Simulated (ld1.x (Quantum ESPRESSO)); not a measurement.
## astatine (At): one change to a TM potential, before and after

- Element: astatine
- Generator: ld1.x (Quantum ESPRESSO) 7.5
- Type: norm-conserving Troullier–Martins (Kleinman–Bylander form)
- Functional: LDA (PZ)
- Relativity: scalar-relativistic
- Frozen core: [Kr] 4d10 4f14 5s2
- Valence charge: 23
- Reference configuration: 5p6 5d10 6s1.75 6p5.25
- Partial waves: 6s (bound): rc 1.85 bohr; 5p (bound): rc 1.40 bohr; 5d (bound): rc 1.50 bohr
- Local potential: the d channel
- Core correction: none

Occupied shells without a wave of their own: 6p. They enter only through the test configuration that unscreens the potential.

All-electron outer shells of the reference configuration (LDA (PZ), scalar-relativistic, ld1.x):

```json
{"shell": "4f", "level (eV)": "-195.29", "outermost node (bohr)": "–", "outermost maximum (bohr)": "0.33"}
{"shell": "5s", "level (eV)": "-187.15", "outermost node (bohr)": "0.43", "outermost maximum (bohr)": "0.74"}
{"shell": "5p", "level (eV)": "-117.32", "outermost node (bohr)": "0.46", "outermost maximum (bohr)": "0.81"}
{"shell": "5d", "level (eV)": "-40.12", "outermost node (bohr)": "0.49", "outermost maximum (bohr)": "0.97"}
{"shell": "6s", "level (eV)": "-19.91", "outermost node (bohr)": "0.93", "outermost maximum (bohr)": "1.70"}
{"shell": "6p", "level (eV)": "-7.01", "outermost node (bohr)": "1.07", "outermost maximum (bohr)": "2.16"}
```

Change: wave 5p (bound): rc 1.40 bohr becomes 5p (bound): rc 0.98 bohr.

Cutoffs: the cutoffs (Ry, on a coarse ladder) from which the occupation-weighted sum of valence levels, in a spherical-Bessel basis at the reference potential, stays within 10 and 1 mRy of its value at 400 Ry; they do not see the model core or the augmentation charge, which bear on the density cutoff. Errors are all-electron minus pseudo energies relative to the spin-unpolarised reference configuration.

Question: Predict the effect on cutoff, ghosts and configuration errors.

Answer: The potential gets harder (80 Ry and 140 Ry → 200 Ry and 300 Ry); both files keep a bound ghost (s); the miss of the reference levels goes from 0.02 to 0.27 eV; of the 9 tests that both files solve, the error grows in 8 and shrinks in 1 by more than 15 % and 0.3 meV (median size 5.6 → 100.4 meV); the range in which the p phases agree narrows (upper end at the end of the scan → -0.8). A smaller radius makes the pseudo-wave follow the all-electron one further in, where it bends more sharply, so more plane waves are needed.

```csv
quantity,base,changed
"cutoff, loose",80 Ry,200 Ry
"cutoff, tight",140 Ry,300 Ry
loose cutoff by channel (10 mRy a level),"s 25 Ry, p 60 Ry, d 55 Ry","s 25 Ry, p 160 Ry, d 55 Ry"
bound ghosts,s,s
"largest miss of a reference level, eV",0.02,0.27
"error for 5p6 5d10 6s2 6p5, meV [ΔE -3.21 eV]",+4.7,+66
"error for 5p6 5d10 6s2 6p4, meV [ΔE 7.48 eV]",+20,+396
"error for 5p6 5d10 6s2 6p3, meV [ΔE 26.44 eV]",+39,+861
"error for 5p6 5d9 6s2 6p6, meV [ΔE 31.49 eV]",-46,-314
"error for 5p6 5d10 6s1 6p5, meV [ΔE 21.12 eV]",-1.9,+100
"error for 5p6 5d10 6s1 6p6, meV [ΔE 9.77 eV]",-21,-216
"error for 5p6 5d10 6s2 6p5.3, meV [ΔE -4.94 eV]",+0.6,-7.9
"error for 5p6 5d10 6s1.75 6p5.25 (spin-polarised), meV [ΔE -0.11 eV]",+0.7,-0.1
"error for 5p6 5d10 6s2 6p5 (spin-polarised), meV [ΔE -3.32 eV]",+5.6,+66
s: phases at 1.99 bohr within 0.05 rad from the reference energy up to (Ry; the scan ends near 5),4.0,4.0
p: phases at 1.99 bohr within 0.05 rad from the reference energy up to (Ry; the scan ends near 5),to the end of the scan,-0.8
d: phases at 1.99 bohr within 0.05 rad from the reference energy up to (Ry; the scan ends near 5),2.4,2.4
```

Changed file: The 6p level has no wave, so the channel is fitted at the deeper level alone: the likely source of the large errors. A true bound ghost makes a file unfit for plane-wave use even where its test errors are small: the radial tests pick states by their node count and pass the ghost by.

Time and hardware: of two timed runs behind this, the shorter took 4.4 s of wall time and the longer 7.7 s, on one thread (processor not recorded).
